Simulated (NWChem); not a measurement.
|  | SMILES | formula | geometry optimised at |
|---|---|---|---|
| A | [F][In]([Cl])[Br] | InBrClF | PBE0/def2-SVP |
| B | [F][Al]([Cl])[Br] | AlBrClF | PBE0/def2-SVP |
| C | [F][Ga]([Cl])[Br] | GaBrClF | PBE0/def2-SVP |
| D | F[SiH2]OC | CH5FOSi | PBE0/def2-SVP |

Task: Rank by static isotropic polarisability, lowest first, as NWChem gives it at PBE/def2-SVPD; def2 core potentials past Kr. Flexible species stand in one conformer each, which need not be the lowest.

Result: D (45.1 bohr³), B (59.5 bohr³), C (63.9 bohr³), A (73.8 bohr³)
